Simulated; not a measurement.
Dispersion coefficients C6 (hartree bohr^6) between ground-configuration atoms and ions, from the Casimir-Polder integral (3/pi) of alpha_A(iw) alpha_B(iw). Calculated with a radial shooting solver on a logarithmic mesh with Libxc functionals: scalar-relativistic Kohn-Sham, exchange-only LDA, spin-unpolarised, spherical densities, finite nucleus; Fermi nuclear charge, rms radius of each element as measured or else 0.836 A^(1/3) + 0.57 fm. Response by self-consistent Sternheimer equations with the Hartree and adiabatic exchange-only LDA kernel, the relativistic mass of each level held fixed and spin-orbit coupling left out. For heavy and open-shell atoms this level of theory can miss by tens of per cent.

| C6 | Ra | La | Eu2+ | Br | Ge+ | Sc+ | At |
|---|---|---|---|---|---|---|---|
| Ra | 4805 |  |  |  |  |  |  |
| La | 4214 | 3705 |  |  |  |  |  |
| Eu2+ | 383.0 | 343.1 | 57.50 |  |  |  |  |
| Br | 809.8 | 727.4 | 101.2 | 197.8 |  |  |  |
| Ge+ | 633.5 | 568.2 | 75.50 | 149.3 | 113.3 |  |  |
| Sc+ | 1297 | 1147 | 116.8 | 243.4 | 188.7 | 362.3 |  |
| At | 1432 | 1283 | 168.9 | 333.8 | 253.4 | 425.0 | 567.0 |

Static polarisabilities (bohr^3): Ra ([Rn] 7s2) 244.3, La ([Xe] 5d1 6s2) 203.4, Eu2+ ([Xe] 4f7) 11.53, Br ([Ar] 3d10 4s2 4p5) 24.05, Ge+ ([Ar] 3d10 4s2 4p1) 19.53, Sc+ ([Ar] 3d1 4s1) 54.46, At ([Hg] 6p5) 45.07. The combination rule 2 Ca Cb / ((alpha_b/alpha_a) Ca + (alpha_a/alpha_b) Cb) gives 546.7 for Ge+-La, against 568.2 from the integral.

Run times: 7 timed runs behind this took 0.77 to 2.2 s of wall time each (median 1.6 s), on one thread (processor not recorded).
